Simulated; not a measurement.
C₄H₁₀Si, SMILES `C/C=C(\C)[SiH3]`. The species carries charge 0 and has multiplicity 1.

```
atom   x (Å)   y (Å)   z (Å)
  C1   2.139  -0.463   0.193
  C2   0.699  -0.531   0.574
  C3  -0.342   0.066  -0.019
  C4  -0.247   0.948  -1.228
 Si5  -2.041  -0.210   0.696
  H6   2.734  -0.065   1.021
  H7   2.526  -1.467  -0.011
  H8   2.325   0.155  -0.684
  H9   0.496  -1.149   1.448
 H10  -0.639   1.947  -1.011
 H11   0.772   1.066  -1.598
 H12  -0.854   0.550  -2.048
 H13  -2.665   1.082   1.098
 H14  -1.953  -1.100   1.884
 H15  -2.948  -0.830  -0.313
```

Q: List the harmonic frequencies (cm⁻¹, unscaled) at PBE0-D4/def2-TZVP. (Best estimate.)

A: the program gave: 99, 122, 125, 194, 207, 303, 414, 424, 647, 658, 682, 865, 922, 931, 931, 955, 1013, 1053, 1060, 1091, 1191, 1369, 1399, 1407, 1470, 1471, 1475, 1485, 1710, 2200, 2204, 2224, 3036, 3042, 3088, 3092, 3128, 3132, 3154.

Q: Is this a minimum?

A: Yes, all 39 modes are real.

Q: Give the ideal-gas thermochemistry at 298.15 K and 1 bar (rigid rotor, harmonic oscillator; point group Cs, symmetry number 1).

A: Zero-point energy 322.8 kJ/mol; H(298) − E = 346.0 kJ/mol; entropy 357.1 J/(mol·K), of which translation 164.4, rotation 112.4, vibration 80.2; G(298) − E = 239.6 kJ/mol. Modes under 100 cm⁻¹ are hindered rotations or soft bends, so the harmonic entropy is rough.

Q: Rotational constants (cm⁻¹)?

A: 0.2218, 0.07653, 0.0593.

Wall-clock times of runs on this molecule (15 atoms): PBE0-D4/def2-TZVP relaxation, 24 s; PBE0-D4/def2-TZVP vibrational analysis, 2.4 min. They ran on 4 threads of Intel Xeon Platinum 8488C. The hosts were shared with other jobs. The program was a development build.
